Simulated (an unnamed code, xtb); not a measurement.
# Relative energy of two isomers of C4H6O4S

We compare a, `O=C(O)[C@@H]1CCS1(=O)=O`, a singlet, with b, `CS(=O)(=O)[C@@H]1CC(=O)O1`, a singlet. Both are isolated molecules in the gas phase, relaxed with PBE-D3(BJ)/def2-SVP; each stands in its lowest conformer found.

Runs give these differences E(b) − E(a): GFN2-xTB +15.6 kcal/mol; HF/STO-3G +3.3 kcal/mol (at GFN2-xTB geometries); r2SCAN-D4/def2-SVP +12.2 kcal/mol (at GFN2-xTB geometries).

Estimate E(b) − E(a) at the level CCSD(T)/def2-SVP + ΔMP2/def2-TZVPP.

Calculated at CCSD(T)/def2-SVP + ΔMP2/def2-TZVPP: E(b) − E(a) = +11.2 kcal/mol, so structure a lies lower.

How the difference moves with the method:

```
                             level             geometry  E(b) − E(a) (kcal/mol)  departure from the last row (kcal/mol)  job, with rough time for the two
                          GFN2-xTB             GFN2-xTB                     +15.6                                    +4.5                      optimisation
                         HF/STO-3G             GFN2-xTB                      +3.3                                    −7.8              single point, 0.38 s
                r2SCAN-D4/def2-SVP             GFN2-xTB                     +12.2                                    +1.0                 single point, 2 s
               PBE-D3(BJ)/def2-SVP  PBE-D3(BJ)/def2-SVP                     +11.9                                    +0.8                optimisation, 22 s
                       HF/def2-SVP  PBE-D3(BJ)/def2-SVP                      +9.6                                    −1.5           part of the CCSD(T) run
                      MP2/def2-SVP  PBE-D3(BJ)/def2-SVP                     +13.6                                    +2.4           part of the CCSD(T) run
                  CCSD(T)/def2-SVP  PBE-D3(BJ)/def2-SVP                     +12.0                                    +0.9                      single point
CCSD(T)/def2-SVP + ΔMP2/def2-TZVPP  PBE-D3(BJ)/def2-SVP                     +11.2                                                        single point, 67 s
```

As drawn, b has 1 C–O, 1 C–H in place of 1 C–C, 1 O–H.

None of the levels shown reverses the order. The largest departure from CCSD(T)/def2-SVP + ΔMP2/def2-TZVPP is that of HF/STO-3G, 7.8 kcal/mol. The last row adds to CCSD(T) the change of the MP2 difference between the two basis sets, here −0.9 kcal/mol.

With thermal terms from frequencies at re-optimised GFN2-xTB minima (ideal gas, soft modes damped towards free rotors, one conformer each, 298.15 K, 1 atm): the zero-point term adds −1.1 kcal/mol; ΔH is +10.3 and ΔG +9.7 kcal/mol.

The correlated steps freeze 13 core orbitals. Programs: unnamed code, xtb 6.7.1; the last row on 4 threads of AMD EPYC 9R45 96-Core Processor (Zen 5) on a shared host.
